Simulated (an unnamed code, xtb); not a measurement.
C3H11NZr: which of two structures lies lower

We compare X, a singlet given by its coordinates, with Y, a singlet given by its coordinates. Both are isolated molecules in the gas phase, relaxed with PBE0-D4/def2-SVP.

X (Å):

```xyz
16

C    -0.4524    1.0077   -1.8196
C     1.9799    0.5145    0.8502
C    -0.3777   -2.0939   -0.1245
N    -1.5063    0.7651    1.4661
Zr   -0.0955    0.0939    0.1798
H    -0.2208    2.0891   -1.8206
H     0.1998    0.5310   -2.5764
H    -1.4948    0.8977   -2.1692
H     2.0191    1.0382    1.8238
H     2.5127    1.1486    0.1161
H     2.5600   -0.4217    0.9588
H    -0.0546   -2.6704    0.7626
H     0.2328   -2.4393   -0.9810
H    -1.4252   -2.3767   -0.3331
H    -1.3680    1.2650    2.3431
H    -2.5090    0.6512    1.3238
```

Close contacts (Å): C1–Zr5 2.23, C2–Zr5 2.22, C3–Zr5 2.23, N4–Zr5 2.02, C1–H6 1.11, C1–H7 1.11, C1–H8 1.10, C2–H9 1.11, C2–H10 1.11, C2–H11 1.11, C3–H12 1.11, C3–H13 1.11, C3–H14 1.10, N4–H15 1.02, N4–H16 1.02, Zr5–H6 2.83, Zr5–H7 2.81, Zr5–H8 2.85.

Y (Å):

```yaml
atoms:
  - { symbol: C, position_ang: [-1.4793, 0.2041, -1.5472] }
  - { symbol: C, position_ang: [1.7009, 0.4289, 2.0780] }
  - { symbol: C, position_ang: [0.0311, -1.5871, -0.9176] }
  - { symbol: N, position_ang: [-0.4479, -0.2566, -0.6463] }
  - { symbol: Zr, position_ang: [0.0505, 1.0712, 0.7655] }
  - { symbol: H, position_ang: [-1.8059, 1.2265, -1.2767] }
  - { symbol: H, position_ang: [-1.1271, 0.2473, -2.5952] }
  - { symbol: H, position_ang: [-2.3768, -0.4417, -1.5128] }
  - { symbol: H, position_ang: [1.3395, 0.3906, 3.1247] }
  - { symbol: H, position_ang: [2.5170, 1.1772, 2.0367] }
  - { symbol: H, position_ang: [2.1408, -0.5567, 1.8418] }
  - { symbol: H, position_ang: [0.8074, -1.8800, -0.1935] }
  - { symbol: H, position_ang: [0.4722, -1.6651, -1.9299] }
  - { symbol: H, position_ang: [-0.7832, -2.3343, -0.8546] }
  - { symbol: H, position_ang: [0.4768, 2.6592, -0.1294] }
  - { symbol: H, position_ang: [-1.5160, 1.3165, 1.7566] }
```

Close contacts (Å): C1–N4 1.44, C1–Zr5 2.91, C2–Zr5 2.20, C3–N4 1.44, C3–Zr5 3.15, N4–Zr5 2.00, C1–H6 1.11, C1–H7 1.11, C1–H8 1.11, C2–H9 1.11, C2–H10 1.11, C2–H11 1.10, C3–H12 1.10, C3–H13 1.11, C3–H14 1.11, Zr5–H6 2.76, Zr5–H9 2.77, Zr5–H10 2.78.

Estimate E(Y) − E(X) at the level CCSD(T)/def2-SVP + ΔMP2/def2-TZVPP.

Calculated at CCSD(T)/def2-SVP + ΔMP2/def2-TZVPP: E(Y) − E(X) = +34.6 kcal/mol, so structure X lies lower.

Level by level:

```csv
level,geometry,E(Y) − E(X) (kcal/mol),departure from the last row (kcal/mol),"job, with rough time for the two"
PBE0-D4/def2-SVP,PBE0-D4/def2-SVP,+29.5,−5.1,"optimisation, 5.7 min"
HF/def2-SVP,PBE0-D4/def2-SVP,+26.4,−8.2,part of the CCSD(T) run
MP2/def2-SVP,PBE0-D4/def2-SVP,+30.4,−4.3,part of the CCSD(T) run
CCSD(T)/def2-SVP,PBE0-D4/def2-SVP,+27.0,−7.6,single point
CCSD(T)/def2-SVP + ΔMP2/def2-TZVPP,PBE0-D4/def2-SVP,+34.6,,"single point, 2.1 min"
```

The levels shown agree on the order. The largest departure from CCSD(T)/def2-SVP + ΔMP2/def2-TZVPP is that of HF/def2-SVP, 8.2 kcal/mol. Levels run at GFN2-xTB geometries aren't shown. The last row adds to CCSD(T) the change of the MP2 difference between the two basis sets, here +7.6 kcal/mol, a large step that makes the value less sure.

With thermal terms from frequencies at re-optimised GFN2-xTB minima (ideal gas, soft modes damped towards free rotors, one conformer each, 298.15 K, 1 atm): on the last row, ΔE + ΔZPE = +34.6, ΔH = +32.5, ΔG = +38.0 kcal/mol.

The correlated steps freeze 4 core orbitals. Atoms past krypton carry core potentials in the def2 sets and no spin–orbit term is included. Codes used: unnamed code, xtb 6.7.1; the last row on 2 threads of Arm Neoverse V2 on a shared host.

Wall time of the runs with 16 atoms in the input: unnamed code (10 runs), 0.48 s to 3.1 min each. They ran on 2 threads of Arm Neoverse V2. The machines were shared, and the unnamed code was a development build.
